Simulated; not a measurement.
Gas-phase electronic energies from the program, PBE0-D4/def2-TZVP geometries. CBS: MP2 limit from def2 TZ/QZ plus the TZ coupled-cluster correction, frozen cores. This one scheme is used for every species. DFT in def2-TZVPP. B3LYP here is the variant with VWN-RPA as its local correlation; programs differ in this.

Consider the formal exchange of groups at a C–C bond: `CC#C[SiH2]Cl` + `F[SiH3]` → `F[SiH2]C#C[SiH2]Cl` + CH₄.

`CC#C[SiH2]Cl`:

Cartesian coordinates in Å:
```
C 0.647 -0.590 -2.075
C 0.198 -0.195 -0.759
C -0.174 0.133 0.344
Si -0.732 0.627 1.987
Cl 0.633 0.031 3.403
H 0.098 -1.468 -2.425
H 1.711 -0.838 -2.060
H 0.494 0.218 -2.795
H -0.850 2.100 2.070
H -2.024 -0.018 2.309
```

`F[SiH3]`:

```xyz
5

F     0.308    1.248   -0.883
Si   -0.008   -0.032    0.023
H    -1.112   -0.790   -0.611
H    -0.405    0.437    1.371
H     1.217   -0.862    0.100
```

`F[SiH2]C#C[SiH2]Cl`:

Cartesian coordinates in Å:
```
F -1.492 -2.665 -1.380
Si -1.915 -1.455 -0.432
C -0.458 -0.401 -0.140
C 0.494 0.321 0.074
Si 1.937 1.390 0.380
Cl 1.378 2.930 1.608
H -2.388 -2.011 0.854
H -2.964 -0.670 -1.115
H 2.995 0.608 1.053
H 2.412 1.954 -0.901
```

CH₄:

Z-matrix (Å, degrees):
```
C
H 1 1.090
H 1 1.090 2 109.5
H 1 1.090 2 109.5 3 -120.0
H 1 1.090 2 109.5 3 120.0
```

| level | ΔE (kJ/mol) | difference from CCSD(T)/CBS |
| --- | --- | --- |
| PBE-D4 | -52.9 | 7.8 |
| r2SCAN-D4 | -57.7 | 3.0 |
| B3LYP-D4 | -56.9 | 3.8 |
| ωB97X-V | -53.0 | 7.7 |
| ωB97M-V | -56.5 | 4.2 |
| B2PLYP | -58.0 | 2.7 |
| r2SCAN | -57.2 | 3.5 |
| PBE0 | -50.3 | 10.4 |
| HF/def2-TZVPP | -52.7 | 8.0 |
| MP2/def2-TZVPP | -61.1 | -0.4 |
| SCS-MP2/def2-TZVPP | -60.1 | 0.6 |
| CCSD(T)/def2-TZVPP | -59.8 | 0.9 |
| HF/def2-QZVPP | -52.7 | 8.0 |
| MP2/def2-QZVPP | -61.6 | -0.9 |
| HF/CBS(def2) | -52.7 | 8.0 |
| CCSD/CBS(def2) | -59.1 | 1.6 |
| CCSD(T)/CBS | -60.7 | 0 |

Largest T1 diagnostic among the species: 0.012.

In def2-TZVPP, CCSD(T) changes the Hartree–Fock value by −7.1 kJ/mol (the triples alone add −1.6 kJ/mol) and MP2 changes it by −8.4 kJ/mol.

CCSD(T)/CBS has its own doubt, a few kJ/mol and more with outer-core shells, so smaller differences from it don't rank the levels.

Wall-clock times of runs on species here (5 to 10 atoms): PBE-D4/def2-TZVPP single point (4 runs), 0.3 to 3.7 s each; B3LYP-D4/def2-TZVPP single point (4 runs), 0.4 to 8 s each; r2SCAN-D4/def2-TZVPP single point (4 runs), 0.6 to 7 s each; PBE0-D4/def2-TZVP vibrational analysis (3 runs), 1.7 s to 4 min each; PBE0-D4/def2-TZVP relaxation (4 runs), 0.85 to 31 s each; CCSD(T)/def2-TZVPP single point (4 runs), 0.55 s to 3.1 min each. They ran on 2 to 4 threads of Arm Neoverse V1 or Intel Xeon Platinum 8259CL (where recorded). Some hosts were shared, so the times are rough. The program was a development build.
